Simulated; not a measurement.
Species: I. Configuration: [Kr] 4d10 5s2 5p5. All-electron calculation, scalar-relativistic Kohn-Sham, TASK exchange with Perdew-Wang LDA correlation, spin-unpolarised, spherical densities, finite nucleus; meta-GGA in the generalised Kohn-Sham scheme; Fermi nuclear charge, rms radius 4.75 fm. Program: a radial shooting solver on a logarithmic mesh with Libxc functionals.

Unscreened Slater integrals over Kohn-Sham orbitals (hartree).

integral,value
"F0(5p,5p)",0.37114
"F2(5p,5p)",0.19650
"F0(5p,5s)",0.40494
"G1(5p,5s)",0.26373
"F0(5p,4d)",0.47183
"F2(5p,4d)",0.12196
"G1(5p,4d)",0.037294
"G3(5p,4d)",0.034232
"F0(5p,4p)",0.47847
"F2(5p,4p)",0.10417
"G0(5p,4p)",0.019831
"G2(5p,4p)",0.025176
"F0(5s,5s)",0.45236
"F0(5s,4d)",0.55993
"G2(5s,4d)",0.065374
"F0(5s,4p)",0.57057
"G1(5s,4p)",0.038212
"F0(4d,4d)",0.97999
"F2(4d,4d)",0.49541
"F4(4d,4d)",0.32865
"F0(4d,4p)",1.0476
"F2(4d,4p)",0.53228
"G1(4d,4p)",0.67794
"G3(4d,4p)",0.41999
"F0(4p,4p)",1.1312
"F2(4p,4p)",0.59355

Derived for the open shells (J is the average intra-shell exchange parameter used in DFT+U). 5p: J = F2/5 = 0.03930 hartree.

The calculation behind this took 0.1 s of wall time on one thread (processor not recorded).
